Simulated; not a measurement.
A structure relaxed at PBE0-D4/def2-TZVP, charge 0, multiplicity 1:

```xyz
9

O    -0.003   -0.244    1.706
C     0.007   -0.086    0.364
Al   -0.340    1.661   -0.443
C     0.249   -1.095   -0.484
Cl    0.573   -2.700    0.082
H     0.189   -1.172    1.914
H    -0.639    2.934    0.445
H    -0.295    1.686   -2.025
H     0.260   -0.985   -1.559
```

**Question.** Give its formula and SMILES.

**Answer.** C2H4AlClO, `O/[C]([AlH2])=C\Cl`.

**Question.** Point group (tolerance 0.08 Å, 0.16 Å for H)?

**Answer.** Cs.

**Question.** Summarise the bond lengths by kind.

**Answer.** 1 × C–O 1.351 Å; 1 × H–O 0.970 Å; 1 × Al–C 1.955 Å; 1 × C–C 1.340 Å; 2 × Al–H 1.580 to 1.583 Å; 1 × C–Cl 1.733 Å; 1 × C–H 1.080 Å.

Program: an electronic-structure code.

Wall-clock time of a run on this molecule (9 atoms): PBE0-D4/def2-TZVP relaxation, 22 s. It ran on 4 threads of Arm Neoverse V2. The host was shared, and the program was a development build.
